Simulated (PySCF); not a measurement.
## Structure revision by computed shifts

A compound C$_{4}$H$_{12}$O$_{2}$Si$_{3}$ gives the data below (simulated from a calculation) and was assigned the structure `C[C@@H]([SiH3])O[Si@H](O)C#C[SiH3]`.

¹³C{¹H} NMR (computed): δ 100.0 (CH), 91.1 (C), 50.4 (CH3), 0.6 (CH3).

¹H NMR (600 MHz, computed): δ 5.31 (m, 1H), 5.16 (m, 1H), 3.84 (s, 3H), 3.28 (s, 3H), 1.94 (s, 1H), 0.27 (m, 3H).

How the numbers were obtained: GIAO PBE0/pcSseg-1 shieldings, coordinates at the GFN2-xTB level, in PySCF 2.14 (single conformer, non-relativistic, isolated molecule, rapidly exchanging positions averaged).

Referencing at the same level of theory: ¹H (σ = 31.72 ppm) and ¹³C (σ = 186.93 ppm) vs TMS.

Task: Compare with the shifts computed for the proposed structure, pairing carbons in order of shift.

Result: Numbering as in the mapped SMILES `[CH3:1][C@@H:2]([SiH3:3])[O:4][Si@H:5]([OH:6])[C:7]#[C:8][SiH3:9]`; H(Xn) means a hydrogen on atom n.

| atom | computed for proposal | given list | difference |
| --- | --- | --- | --- |
| C7 | 122.5 | 100.0 | +22.5 |
| C8 | 106.4 | 91.1 | +15.3 |
| C2 | 59.7 | 50.4 | +9.3 |
| C1 | 23.8 | 0.6 | +23.2 |

The rms difference is 18.5 ppm and the largest +23.2 ppm at C1 (methyl carbon). The carbon types in order of shift don't match either: C, C, CH, CH3 for the proposal against CH, C, CH3, CH3 in the data. The proposal doesn't fit.

Task: Which isomer fits?

Result: SMILES C#C[Si@@]([SiH3])(OC)O[SiH2]C.

1. Carbon types of the structure: 1 × C, 1 × CH, 2 × CH3, leaving 5 H on heteroatoms.
2. δC 100.0: terminal alkyne carbon; sp carbons lie upfield of alkene carbons because the cylindrical π system leaves one tensor component strongly shielded.
3. δC 91.1: alkyne carbon; the triple bond shields along its axis, which puts it between sp3 and sp2 carbons.
4. δC 50.4: methyl carbon bonded to O; the inductive effect lowers its shielding.
5. δC 0.6: methyl carbon bonded to Si; an electropositive neighbour leaves it electron-rich and shielded.

Other isomers checked: CC#C[Si@H](O[SiH3])O[SiH2]C (rms 22.8 ppm).

The shifts were computed for this structure.

Shifts are as computed. Against solution values, carbons near 30 ppm lie about +3 ppm off and those near 130 ppm about +5 ppm. Of 1309 compounds with measured shifts, 239 miss one by over three times the rms of a fit or turn the order of signals round; such compounds aren't used in these exercises. No couplings were computed; multiplicities are counted from neighbouring protons, with m where these are inequivalent, close in shift, in a saturated or five-membered ring or joined by F or P, and br s for small geminal =CH2 splittings.

Timing: 3 timed runs behind this (PBE0/pcSseg-1 NMR shielding; inputs of 21 atoms) took 77 s to 2.1 min of wall time each, on one thread of Arm Neoverse N1 or Arm Neoverse V1. The hosts were shared with other jobs, which can slow a run.
